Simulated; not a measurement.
Basis-set extrapolation for C₃H₆BFO (PBE0-D4/def2-TZVP geometry, frozen core). Multiplicity 1, RHF reference.

```tsv
	def2-TZVPP	def2-QZVPP
HF	-316.143270	-316.157362
MP2 correlation	-1.084767	-1.165858
CCSD(T) correlation	-1.164514	not run
```

Energies in hartree. Use E(X) = E(∞) + A·exp(−7.88·√X) for Hartree–Fock and E(X) = E(∞) + B·X^(−2.97) for correlation, with X = 3 and 4, and add CCSD(T) minus MP2 of the smaller set to the MP2 limit.

Problem. What is the CCSD(T) energy at the basis-set limit?

Solution. HF limit: -316.157362 + (-0.014092) × 0.13774 = -316.15930. MP2 limit: -1.165858 + (-0.081091) × 0.74074 = -1.22593. Higher-order term: -1.164514 − (-1.084767) = -0.07975. Total: -317.46498 hartree, 412.7 kJ/mol below CCSD(T)/def2-TZVPP.

Wall times of runs on this molecule (12 atoms): PBE0-D4/def2-TZVPP single point, 2.4 s; CCSD(T)/def2-TZVPP single point, 3.3 min. They ran on 4 threads of Arm Neoverse V2. The hosts were shared with other jobs. The program was a development build.
